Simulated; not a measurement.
A geometry optimisation was started from the structure below. Hf3O, start arrangement: planar ring, atoms in the order Hf-Hf-Hf-O.

```xyz
4

Hf     2.1411     0.0000     0.0000
Hf     0.0000     2.1411     0.0000
Hf    -2.1411     0.0000     0.0000
O      0.0000    -2.1411     0.0000
```
Charge 0, spin multiplicity 1.

**Question.** Does this structure survive relaxation with PBE0-D3(BJ)/def2-TZVP with def2 ECPs, restricted, and what comes out?

**Answer.** After 11 energy evaluations the energy has fallen by 225.3 kcal/mol and the atoms rearrange to a network that is planar, 5 bonds (1 Hf with 2 neighbours, 2 Hf with 3 neighbours, 1 O with 2 neighbours). Against the start: Newly counted as bonds: Hf1–Hf3 (4.28 → 2.85 Å), Hf1–O4 (3.03 → 1.91 Å), Hf3–O4 (3.03 → 1.91 Å). The end point (C2v): first-order saddle, 50i cm⁻¹. The lowest imaginary mode moves mainly O4. The symmetry of the start probably held the run here.
Followed downhill from there, the structure relaxes by a further 0.90 kcal/mol and now the bonds are those of the previous point: three-dimensional, 5 bonds (1 Hf with 2 neighbours, 2 Hf with 3 neighbours, 1 O with 2 neighbours) (now against before: Hf–Hf 2.73/2.78 against 2.76/2.85 Å; Hf–Hf–Hf–O torsions 26/141° against 0/180°). The end point (Cs): minimum.

Final geometry:
Bond lengths (Å): Hf1–Hf2 2.783, Hf1–Hf3 2.733, Hf1–O4 1.926, Hf2–Hf3 2.783, Hf3–O4 1.926; angles (°): Hf2–Hf1–Hf3 60.6, Hf2–Hf1–O4 97.5, Hf3–Hf1–O4 44.8, Hf1–Hf2–Hf3 58.8, Hf1–Hf3–Hf2 60.6, Hf1–Hf3–O4 44.8, Hf2–Hf3–O4 97.5, Hf1–O4–Hf3 90.4.

Spin–orbit coupling is left out, which matters for heavy atoms. The multiplicity was held at 1; other spin states were not compared, and one may lie lower. Bonds are judged by distance (1.2 times the sum of covalent radii, 1.32 for bridging hydrogen, 1.5 where pieces are held stiffly; atoms across a flat four-ring of two O, N, S or halogen bridges, and doubly bridged s-block atoms, are not joined).
